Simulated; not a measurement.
The cluster B₆H⁺. Charge 1, multiplicity 1. Geometry relaxed at PBE0-D4/def2-SVP.

Cartesian coordinates in Å:
```
B 1.8089 0.1898 0.2318
B -1.0671 0.2775 -0.5660
B 0.3231 0.9365 -0.9708
B -1.3795 -0.7987 0.5547
B 1.8571 1.2549 -0.9259
B 0.3287 -0.2805 0.3688
H -1.8713 -1.5796 1.3074
```

The restricted singlet is unstable towards broken spin symmetry in Hartree–Fock (as tested in another run); at PBE0-D4/def2-SVP this wasn't settled. The structure comes from a short search, and lower isomers may exist.

(1) Estimate the harmonic wavenumbers at RKS PBE0-D4/def2-SVP (unscaled). Is this a minimum?

Answers

(1) 160, 192, 242, 369, 465, 525, 613, 701, 740, 826, 1090, 1139, 1360, 1440, 2802 cm⁻¹. Yes, no mode is imaginary beyond noise. Zero-point energy 75.7 kJ/mol. It took 25 s on 4 threads of Arm Neoverse V2 on a shared host.
